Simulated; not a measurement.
The gradient vanishes at this geometry of CH2Cl3Si (point group C2v).

```xyz
7

C     -1.1917    -0.0001     0.0000
Si     0.6470     0.0001     0.0000
Cl     2.7262     0.0002     0.0000
Cl     0.6600    -2.1243     0.0000
Cl     0.6597     2.1245     0.0000
H     -1.7506     0.9291     0.0000
H     -1.7505    -0.9294     0.0000
```
Charge 0, spin multiplicity 2.

**Question.** A frequency calculation with PBE0/def2-TZVP, unrestricted as run follows. What does it show?

**Answer.** First-order saddle, 148i cm⁻¹. Modes (cm⁻¹): 148i, 127, 267, 270, 302, 306, 352, 458, 528, 727, 807, 847 (the lowest ones). The lowest imaginary mode moves mainly H7, H6, C1. Stepping along it and relaxing lowers the energy by 56.1 kcal/mol: the bonds are kept (that point against this one: Cl–Si 2.04 against 2.08/2.12 Å; sorted bond angles differing by up to 70°, as silicon goes from square planar to tetrahedral), and the point group is then Cs (minimum). At the final point <S²> = 0.75.
